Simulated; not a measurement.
Reactions of C5H6, SMILES `C#CC1CC1`.

Calculated with an electronic-structure code (gas phase, PBE0-D4/def2-TZVP geometries, no zero-point term in ΔE). CCSD(T)/CBS adds triple-zeta CCSD(T) − MP2 to the extrapolated MP2 energy (def2 sets, frozen cores). This one scheme is used for every species. DFT in def2-TZVPP. For Se outer-core shells are correlated without core-valence functions, which leaves a few kJ/mol of doubt a bond. Scalar relativity is left out up to krypton. One conformer a species, not always the lowest.

```
                                             reaction  ωB97M-V (kJ/mol)  PBE0-D4 (kJ/mol)  CCSD(T)/CBS(def2) (kJ/mol)
         `C#CC1CC1` + `C[SeH]` → `C#C[Se]C` + `C1CC1`                19                20                          18
              `C#CC1CC1` + `OCF` → `C#COCF` + `C1CC1`                94                93                         102
`C#CC1CC1` + acetaldehyde → `CC(=O)C1CC1` + acetylene               -20               -14                         -21
              `C#CC1CC1` + H–F → `FC1CC1` + acetylene                64                76                          77
```

Largest T1 diagnostic: 0.014, for `CC=O`.

Wall times of runs on species here (2 to 14 atoms): PBE0-D4/def2-TZVPP single point (11 runs), 0.15 to 4 s each; PBE0-D4/def2-TZVP vibrational analysis (11 runs), 1.2 s to 3.8 min each. They ran on 2 to 4 threads of various Arm Neoverse and Intel Xeon processors (where recorded). Some hosts were shared with other jobs. The program was a development build.
